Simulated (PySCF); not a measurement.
PySCF job for C3H3NO3S, SMILES N#C/C=C/S(=O)(=O)O, r2SCAN/def2-TZVP. Geometry: PBE0-D3(BJ)/def2-SVP. One conformer was computed; it need not be the lowest.

```python
import numpy as np
from pyscf import gto, scf, dft, lo
from pyscf.data import radii

mol = gto.M(
    atom='''
    N     3.80104170    1.06309865   -0.63821721
    C     2.65441518    0.95853901   -0.50452379
    C     1.24325877    0.84815286   -0.34115262
    C     0.63909780   -0.30610304   -0.04225231
    S    -1.11923865   -0.34883969    0.08737302
    O    -1.59590245   -1.49262055   -0.66559055
    O    -1.62956588    0.98665741   -0.10772575
    O    -1.28548655   -0.71092969    1.65555289
    H     0.64022836    1.75563133   -0.46531481
    H     1.14736541   -1.26387900    0.09374514
    H    -1.62005902   -1.62039805    1.71080121
    ''',
    basis='def2-TZVP',
    charge=0,
    spin=0,
    max_memory=1600,
    verbose=4,
)
mf = dft.RKS(mol, xc='r2scan').density_fit(auxbasis='def2-universal-jkfit')
mf.grids.level = 4
mf.conv_tol = 1e-10
mf.max_cycle = 100
mf.kernel()
mf.analyze()

dm = mf.make_rdm1()
dma, dmb = (dm[0], dm[1]) if dm.ndim == 3 else (dm / 2, dm / 2)
S, Zs, sl = mol.intor('int1e_ovlp'), mol.atom_charges(), mol.aoslice_by_atom()[:, 2:]
def atom_sum(d, blocks=sl):
    return np.array([d[p0:p1].sum() for p0, p1 in blocks])
pop = {'Mulliken': (atom_sum(np.diag(dma @ S)), atom_sum(np.diag(dmb @ S)))}
for name, c in (('lowdin', lo.orth_ao(mol, 'lowdin', pre_orth_ao=None)), ('meta_lowdin', lo.orth_ao(mol, 'meta_lowdin'))):
    c = S @ c
    pop[name] = (atom_sum(np.diag(c.T @ dma @ c)), atom_sum(np.diag(c.T @ dmb @ c)))
orbo = mf.mo_coeff[:, mf.mo_occ > 0]
c = S @ lo.vec_lowdin(lo.iao.iao(mol, orbo), S)
ref = lo.iao.reference_mol(mol).aoslice_by_atom()[:, 2:]
pop['IAO'] = (atom_sum(np.diag(c.T @ dma @ c), ref), atom_sum(np.diag(c.T @ dmb @ c), ref))
for name, (a, b) in pop.items():
    print(name, 'charges', (Zs - a - b).round(4), 'spin', (a - b).round(4))
PS, RS = (dma + dmb) @ S, (dma - dmb) @ S
mayer = np.array([[(PS[a:b, c:d] * PS[c:d, a:b].T + RS[a:b, c:d] * RS[c:d, a:b].T).sum() for c, d in sl] for a, b in sl])
c = S @ lo.orth_ao(mol, 'lowdin', pre_orth_ao=None)
wa, wb = c.T @ dma @ c, c.T @ dmb @ c
wiberg = np.array([[2 * (wa[a:b, e:f]**2 + wb[a:b, e:f]**2).sum() for e, f in sl] for a, b in sl])
for i in range(mol.natm):
    for j in range(i):
        if max(mayer[i, j], wiberg[i, j]) > 0.1:
            print(f'bond order {mol.atom_symbol(j)}{j + 1}-{mol.atom_symbol(i)}{i + 1}: Mayer {mayer[i, j]:.3f}, Wiberg (Lowdin) {wiberg[i, j]:.3f}')
# multipoles about the centre of nuclear charge
Zn = np.array([gto.charge(mol.atom_pure_symbol(i)) for i in range(mol.natm)])
O = Zn @ mol.atom_coords() / Zn.sum()
R = mol.atom_coords() - O
with mol.with_common_orig(O):
    r, rr = mol.intor('int1e_r'), mol.intor('int1e_rr').reshape(3, 3, mol.nao, mol.nao)
dip = (Zs @ R - np.einsum('xij,ij->x', r, dma + dmb)) * 2.541746473
q2 = np.einsum('a,ax,ay->xy', Zs, R, R) - np.einsum('xyij,ij->xy', rr, dma + dmb)
quad = (1.5 * q2 - 0.5 * np.trace(q2) * np.eye(3)) * 1.3450342
print('dipole / D', dip.round(4), 'traceless quadrupole (Buckingham) / D A', quad.round(4))
# charges fitted to the electrostatic potential on shells of 1.4 to 2.0 van der Waals radii
rv = radii.VDW[Zn]
leb = dft.LebedevGrid.MakeAngularGrid(50)[:, :3]
pts = np.vstack([p for s in (1.4, 1.6, 1.8, 2.0) for i in range(mol.natm) for p in [mol.atom_coord(i) + s * rv[i] * leb]
                 for p in [p[(np.linalg.norm(p[:, None] - mol.atom_coords(), axis=2) >= s * rv - 1e-6).all(1)]]])
A = 1 / np.linalg.norm(pts[:, None] - mol.atom_coords(), axis=2)
V = A @ Zs - np.hstack([np.einsum('gij,ij->g', mol.intor('int1e_grids', grids=p), dma + dmb) for p in np.array_split(pts, 40)])
n = mol.natm
esp = np.linalg.solve(np.block([[A.T @ A, np.ones((n, 1))], [np.ones((1, n)), np.zeros((1, 1))]]), np.r_[A.T @ V, mol.charge])[:n]
print('ESP charges', esp.round(4))
```

Log of the run:

```
PySCF version 2.14.0

[INPUT] verbose = 4
[INPUT] num. atoms = 11
[INPUT] num. electrons = 68
[INPUT] charge = 0
[INPUT] spin (= nelec alpha-beta = 2S) = 0
[INPUT] symmetry False subgroup None
[INPUT] Mole.unit = angstrom
[INPUT] Symbol           X                Y                Z      unit          X                Y                Z       unit  Magmom
[INPUT]  1 N      3.801041700000   1.063098650000  -0.638217210000 AA    7.182927801051   2.008965291895  -1.206055734884 Bohr   0.0
[INPUT]  2 C      2.654415180000   0.958539010000  -0.504523790000 AA    5.016117711088   1.811376208612  -0.953411786428 Bohr   0.0
[INPUT]  3 C      1.243258770000   0.848152860000  -0.341152620000 AA    2.349418577264   1.602776617167  -0.644685018478 Bohr   0.0
[INPUT]  4 C      0.639097800000  -0.306103040000  -0.042252310000 AA    1.207719808812  -0.578450911497  -0.079845294030 Bohr   0.0
[INPUT]  5 S     -1.119238650000  -0.348839690000   0.087373020000 AA   -2.115054516528  -0.659211475478   0.165111078476 Bohr   0.0
[INPUT]  6 O     -1.595902450000  -1.492620550000  -0.665590550000 AA   -3.015818552022  -2.820644047398  -1.257783850599 Bohr   0.0
[INPUT]  7 O     -1.629565880000   0.986657410000  -0.107725750000 AA   -3.079433215136   1.864512283673  -0.203572164063 Bohr   0.0
[INPUT]  8 O     -1.285486550000  -0.710929690000   1.655552890000 AA   -2.429217516312  -1.343462407922   3.128541546832 Bohr   0.0
[INPUT]  9 H      0.640228360000   1.755631330000  -0.465314810000 AA    1.209856257579   3.317662389406  -0.879317552604 Bohr   0.0
[INPUT] 10 H      1.147365410000  -1.263879000000   0.093745140000 AA    2.168206389699  -2.388385164589   0.177152640109 Bohr   0.0
[INPUT] 11 H     -1.620059020000  -1.620398050000   1.710801210000 AA   -3.061467853431  -3.062108527279   3.232945740475 Bohr   0.0

nuclear repulsion = 444.433534609882
number of shells = 102
number of NR pGTOs = 409
number of NR cGTOs = 272
basis = def2-TZVP
ecp = {}


[settings echo left out]
init E= -796.157511588529
  HOMO = -0.328731318294139  LUMO = -0.148725584893491  gap/eV = 4.89821
cycle= 1 E= -794.325963704343  delta_E= 1.83  |g|= 1.33  |ddm|= 3.36
  HOMO = -0.181036901728487  LUMO = -0.142392005312903  gap/eV = 1.05158
cycle= 2 E= -792.700135241178  delta_E= 1.63  |g|= 3.17  |ddm|= 3.63
  HOMO = -0.264502073216193  LUMO = -0.0975140630387656  gap/eV = 4.54398
cycle= 3 E= -794.576952459239  delta_E= -1.88  |g|= 0.519  |ddm|=  2.9
  HOMO = -0.296557363275084  LUMO = -0.135815086976407  gap/eV = 4.37402
cycle= 4 E= -794.619729870976  delta_E= -0.0428  |g|= 0.294  |ddm|= 0.616
  HOMO = -0.304193995841328  LUMO = -0.144065365998173  gap/eV = 4.35732
cycle= 5 E= -794.635898570322  delta_E= -0.0162  |g|= 0.14  |ddm|= 0.322
  HOMO = -0.301146757778367  LUMO = -0.138962973428541  gap/eV = 4.41325
cycle= 6 E= -794.639632849919  delta_E= -0.00373  |g|= 0.0439  |ddm|= 0.116
  HOMO = -0.298844568361686  LUMO = -0.136004895411261  gap/eV = 4.43109
cycle= 7 E= -794.640023998428  delta_E= -0.000391  |g|= 0.0119  |ddm|= 0.0361
  HOMO = -0.298967814353613  LUMO = -0.136248048844358  gap/eV = 4.42783
cycle= 8 E= -794.640051656501  delta_E= -2.77e-05  |g|= 0.00518  |ddm|= 0.00966
  HOMO = -0.299111168391461  LUMO = -0.136284627407058  gap/eV = 4.43074
cycle= 9 E= -794.640057205407  delta_E= -5.55e-06  |g|= 0.00209  |ddm|= 0.00526
  HOMO = -0.299115681066025  LUMO = -0.136261978699622  gap/eV = 4.43147
cycle= 10 E= -794.640058181946  delta_E= -9.77e-07  |g|= 0.000501  |ddm|= 0.00188
  HOMO = -0.299113995931825  LUMO = -0.136266502166727  gap/eV = 4.43131
cycle= 11 E= -794.640058181478  delta_E= 4.67e-10  |g|= 0.000497  |ddm|= 0.000652
  HOMO = -0.299115003013867  LUMO = -0.136270823756185  gap/eV = 4.43122
cycle= 12 E= -794.640058231933  delta_E= -5.05e-08  |g|= 4.52e-05  |ddm|= 0.000356
  HOMO = -0.299113496117357  LUMO = -0.136267914113134  gap/eV = 4.43125
cycle= 13 E= -794.640058232149  delta_E= -2.16e-10  |g|= 2.94e-05  |ddm|= 5.78e-05
  HOMO = -0.299115409897473  LUMO = -0.136270718187752  gap/eV = 4.43123
cycle= 14 E= -794.64005823233  delta_E= -1.81e-10  |g|= 9.48e-06  |ddm|= 3.1e-05
  HOMO = -0.299114375028332  LUMO = -0.136269647024115  gap/eV = 4.43123
cycle= 15 E= -794.640058232342  delta_E= -1.16e-11  |g|= 7.58e-06  |ddm|= 1.18e-05
  HOMO = -0.299114877748309  LUMO = -0.136269767595799  gap/eV = 4.43124
Extra cycle  E= -794.640058232256  delta_E= 8.55e-11  |g|= 2.1e-05  |ddm|= 1.93e-05
converged SCF energy = -794.640058232256
**** SCF Summaries ****
Total Energy =                        -794.640058232256138
Nuclear Repulsion Energy =             444.433534609881804
One-electron Energy =                -1971.913801966656365
Two-electron Energy =                  732.840209124518424
Two-electron Coulomb Energy =          808.455666485731967
DFT Exchange-Correlation Energy =      -75.615457361213501
HOMO-LUMO gap [eV] =                     4.431241153829371
**** MO energy ****
MO #1   energy= -88.7777236840946  occ= 2
[...]
pop of  3 C 3dx2-y2       0.00465
pop of  3 C 4dxy          0.00123
pop of  3 C 4dyz          0.00025
pop of  3 C 4dz^2         0.00033
pop of  3 C 4dxz          0.00075
pop of  3 C 4dx2-y2       0.00051
pop of  3 C 4f-3          0.00058
pop of  3 C 4f-2          0.00029
pop of  3 C 4f-1          0.00070
pop of  3 C 4f+0          0.00079
pop of  3 C 4f+1          0.00101
pop of  3 C 4f+2          0.00035
pop of  3 C 4f+3          0.00187
pop of  4 S 1s            1.99999
pop of  4 S 2s            1.99974
pop of  4 S 3s            1.09456
pop of  4 S 4s            0.01106
pop of  4 S 5s            0.00028
pop of  4 S 2px           1.99991
pop of  4 S 2py           1.99990
pop of  4 S 2pz           1.99990
pop of  4 S 3px           0.97108
pop of  4 S 3py           0.79894
pop of  4 S 3pz           0.85551
pop of  4 S 4px           0.01843
pop of  4 S 4py           0.02069
pop of  4 S 4pz           0.01713
pop of  4 S 5px           0.00384
pop of  4 S 5py           0.00707
pop of  4 S 5pz           0.00437
pop of  4 S 6px           0.00022
pop of  4 S 6py           0.00068
pop of  4 S 6pz           0.00030
pop of  4 S 3dxy          0.03624
pop of  4 S 3dyz          0.03939
pop of  4 S 3dz^2         0.03571
pop of  4 S 3dxz          0.02786
pop of  4 S 3dx2-y2       0.04149
pop of  4 S 4dxy          0.00637
pop of  4 S 4dyz          0.00685
pop of  4 S 4dz^2         0.00801
pop of  4 S 4dxz          0.00211
pop of  4 S 4dx2-y2       0.01006
pop of  4 S 4f-3          0.00201
pop of  4 S 4f-2          0.00048
pop of  4 S 4f-1          0.00193
pop of  4 S 4f+0          0.00134
pop of  4 S 4f+1          0.00080
pop of  4 S 4f+2          0.00145
pop of  4 S 4f+3          0.00151
pop of  5 O 1s            1.99995
pop of  5 O 2s            1.80377
pop of  5 O 3s            0.00801
pop of  5 O 4s            0.00245
pop of  5 O 5s            0.00020
pop of  5 O 2px           1.70951
pop of  5 O 2py           1.55188
pop of  5 O 2pz           1.65470
pop of  5 O 3px           0.00490
pop of  5 O 3py           0.00287
pop of  5 O 3pz           0.00305
pop of  5 O 4px           0.00110
pop of  5 O 4py           0.00286
pop of  5 O 4pz           0.00168
pop of  5 O 3dxy          0.00652
pop of  5 O 3dyz          0.00884
pop of  5 O 3dz^2         0.00523
pop of  5 O 3dxz          0.00381
pop of  5 O 3dx2-y2       0.00627
pop of  5 O 4dxy          0.00084
pop of  5 O 4dyz          0.00095
pop of  5 O 4dz^2         0.00078
pop of  5 O 4dxz          0.00052
pop of  5 O 4dx2-y2       0.00075
pop of  5 O 4f-3          0.00032
pop of  5 O 4f-2          0.00045
pop of  5 O 4f-1          0.00047
pop of  5 O 4f+0          0.00024
pop of  5 O 4f+1          0.00010
pop of  5 O 4f+2          0.00045
pop of  5 O 4f+3          0.00037
pop of  6 O 1s            1.99995
pop of  6 O 2s            1.79934
pop of  6 O 3s            0.00806
pop of  6 O 4s            0.00241
pop of  6 O 5s            0.00020
pop of  6 O 2px           1.70462
pop of  6 O 2py           1.48721
pop of  6 O 2pz           1.71131
pop of  6 O 3px           0.00432
pop of  6 O 3py           0.00255
pop of  6 O 3pz           0.00434
pop of  6 O 4px           0.00115
pop of  6 O 4py           0.00359
pop of  6 O 4pz           0.00090
pop of  6 O 3dxy          0.00897
pop of  6 O 3dyz          0.00733
pop of  6 O 3dz^2         0.00374
pop of  6 O 3dxz          0.00175
pop of  6 O 3dx2-y2       0.00936
pop of  6 O 4dxy          0.00108
pop of  6 O 4dyz          0.00101
pop of  6 O 4dz^2         0.00045
pop of  6 O 4dxz          0.00028
pop of  6 O 4dx2-y2       0.00104
pop of  6 O 4f-3          0.00060
pop of  6 O 4f-2          0.00022
pop of  6 O 4f-1          0.00039
pop of  6 O 4f+0          0.00026
pop of  6 O 4f+1          0.00009
pop of  6 O 4f+2          0.00027
pop of  6 O 4f+3          0.00067
pop of  7 O 1s            1.99995
pop of  7 O 2s            1.70882
pop of  7 O 3s            0.00511
pop of  7 O 4s            0.00187
pop of  7 O 5s            0.00021
pop of  7 O 2px           1.83571
pop of  7 O 2py           1.54502
pop of  7 O 2pz           1.52929
pop of  7 O 3px           0.00501
pop of  7 O 3py           0.00561
pop of  7 O 3pz           0.00376
pop of  7 O 4px           0.00069
pop of  7 O 4py           0.00097
pop of  7 O 4pz           0.00358
pop of  7 O 3dxy          0.00198
pop of  7 O 3dyz          0.00376
pop of  7 O 3dz^2         0.00801
pop of  7 O 3dxz          0.00363
pop of  7 O 3dx2-y2       0.00286
pop of  7 O 4dxy          0.00018
pop of  7 O 4dyz          0.00074
pop of  7 O 4dz^2         0.00092
pop of  7 O 4dxz          0.00061
pop of  7 O 4dx2-y2       0.00030
pop of  7 O 4f-3          0.00017
pop of  7 O 4f-2          0.00009
pop of  7 O 4f-1          0.00036
pop of  7 O 4f+0          0.00039
pop of  7 O 4f+1          0.00021
pop of  7 O 4f+2          0.00011
pop of  7 O 4f+3          0.00032
pop of  8 H 1s            0.80599
pop of  8 H 2s            0.00711
pop of  8 H 3s            0.00339
pop of  8 H 2px           0.00047
pop of  8 H 2py           0.00057
pop of  8 H 2pz           0.00016
pop of  9 H 1s            0.82319
pop of  9 H 2s            0.00666
pop of  9 H 3s            0.00326
pop of  9 H 2px           0.00029
pop of  9 H 2py           0.00073
pop of  9 H 2pz           0.00016
pop of  10 H 1s           0.60209
pop of  10 H 2s           0.01005
pop of  10 H 3s           0.00652
pop of  10 H 2px          0.00164
pop of  10 H 2py          0.00091
pop of  10 H 2pz          0.00116
 [note: PySCF takes these on meta-Lowdin orbitals]
 ** Mulliken atomic charges  **
charge of    0N =     -0.18241
charge of    1C =      0.11091
charge of    2C =     -0.09763
charge of    3C =     -0.30774
charge of    4S =      1.97279
charge of    5O =     -0.78385
charge of    6O =     -0.76746
charge of    7O =     -0.67025
charge of    8H =      0.18231
charge of    9H =      0.16570
charge of   10H =      0.37763
Dipole moment(X, Y, Z, Debye): -0.91956, -1.90673,  1.89298
Mulliken charges [-0.0396 -0.1254 -0.0024 -0.1665  0.8589 -0.4314 -0.4218 -0.3928  0.1955
  0.1702  0.3552] spin [0. 0. 0. 0. 0. 0. 0. 0. 0. 0. 0.]
lowdin charges [ 0.0962 -0.1739 -0.1428 -0.2441  0.6    -0.2624 -0.2386 -0.1522  0.1803
  0.1532  0.1841] spin [0. 0. 0. 0. 0. 0. 0. 0. 0. 0. 0.]
meta_lowdin charges [-0.1824  0.1109 -0.0976 -0.3077  1.9728 -0.7838 -0.7675 -0.6702  0.1823
  0.1657  0.3776] spin [0. 0. 0. 0. 0. 0. 0. 0. 0. 0. 0.]
IAO charges [-0.2059  0.1447 -0.1426 -0.3666  2.2122 -0.865  -0.8517 -0.7343  0.2138
  0.1974  0.398 ] spin [0. 0. 0. 0. 0. 0. 0. 0. 0. 0. 0.]
bond order N1-C2: Mayer 2.922, Wiberg (Lowdin) 3.247
bond order N1-C3: Mayer -0.002, Wiberg (Lowdin) 0.258
bond order C2-C3: Mayer 1.004, Wiberg (Lowdin) 1.347
bond order N1-C4: Mayer 0.103, Wiberg (Lowdin) 0.091
bond order C2-C4: Mayer 0.017, Wiberg (Lowdin) 0.283
bond order C3-C4: Mayer 1.799, Wiberg (Lowdin) 1.989
bond order C3-S5: Mayer 0.039, Wiberg (Lowdin) 0.183
bond order C4-S5: Mayer 0.900, Wiberg (Lowdin) 1.055
bond order C4-O6: Mayer 0.057, Wiberg (Lowdin) 0.140
bond order S5-O6: Mayer 1.860, Wiberg (Lowdin) 2.367
bond order C4-O7: Mayer 0.026, Wiberg (Lowdin) 0.136
bond order S5-O7: Mayer 1.904, Wiberg (Lowdin) 2.393
bond order O6-O7: Mayer 0.052, Wiberg (Lowdin) 0.138
bond order C4-O8: Mayer 0.020, Wiberg (Lowdin) 0.112
bond order S5-O8: Mayer 1.085, Wiberg (Lowdin) 1.467
bond order O6-O8: Mayer 0.034, Wiberg (Lowdin) 0.124
bond order O7-O8: Mayer 0.018, Wiberg (Lowdin) 0.104
bond order C3-H9: Mayer 0.916, Wiberg (Lowdin) 0.786
bond order C4-H9: Mayer 0.004, Wiberg (Lowdin) 0.110
bond order C3-H10: Mayer 0.004, Wiberg (Lowdin) 0.106
bond order C4-H10: Mayer 0.927, Wiberg (Lowdin) 0.848
bond order O8-H11: Mayer 0.844, Wiberg (Lowdin) 1.022
dipole / D [-0.9196 -1.9067  1.893 ] traceless quadrupole (Buckingham) / D A [[-18.849   -1.6604  -2.06  ]
 [ -1.6604  11.6553  -7.6951]
 [ -2.06    -7.6951   7.1937]]
ESP charges [-0.3989  0.3494 -0.0643 -0.2602  0.8621 -0.4392 -0.3875 -0.4802  0.1816
  0.2095  0.4277]
```

The run converged.

Cost: around 2.0 core-minutes (rough).
